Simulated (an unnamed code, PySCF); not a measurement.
Al2(mu-H)2(F)4 (Al₂F₄H₂), SMILES [F][AlH][F].[F][AlH][F] (of the two monomers; the molecule is their bridged dimer), neutral, multiplicity 1.

The structure is a stationary point at B3LYP-D3(BJ)/def2-SVP. The isomer is the one that the SMILES or the coordinates give; other isomers of the formula were not compared.

Vertical ionisation energy (IE) and electron affinity (EA) in eV. Rows of orbital energies are one-electron estimates. Where ΔSCF, EOM or ADC give a negative EA the extra electron is unbound and the value depends on the basis.

| level | IE | EA |
|---|---|---|
| −ε(HOMO), −ε(LUMO), PBE0/def2-TZVP (PySCF) | 10.66 | 1.89 |
| −ε(HOMO), −ε(LUMO), PBE/def2-TZVP (PySCF) | 9.10 | 2.77 |
| ΔSCF, CAM-B3LYP/def2-SVPD (unnamed code), final states of multiplicity 2 and 2 | 13.35 | 0.25 |
| ΔSCF, PBE/def2-SVPD (unnamed code), final states of multiplicity 2 and 2 | ? | ? |

**Question.** Some entries are withheld; supply them. (The exact figures need the calculation; the answer reports its results.)

**Answer.** 
- ΔSCF, PBE/def2-SVPD (unnamed code), final states of multiplicity 2 and 2, IE: 12.26
- ΔSCF, PBE/def2-SVPD (unnamed code), final states of multiplicity 2 and 2, EA: 0.54

**Question.** What vertical singlet–triplet gap does ΔSCF give with CAM-B3LYP/def2-SVPD (unnamed code) and with PBE/def2-SVPD (unnamed code)? (Estimate from the structure and the level; the computed values follow.)

**Answer.** 7.14 and 6.10 eV (triplet above singlet where positive).
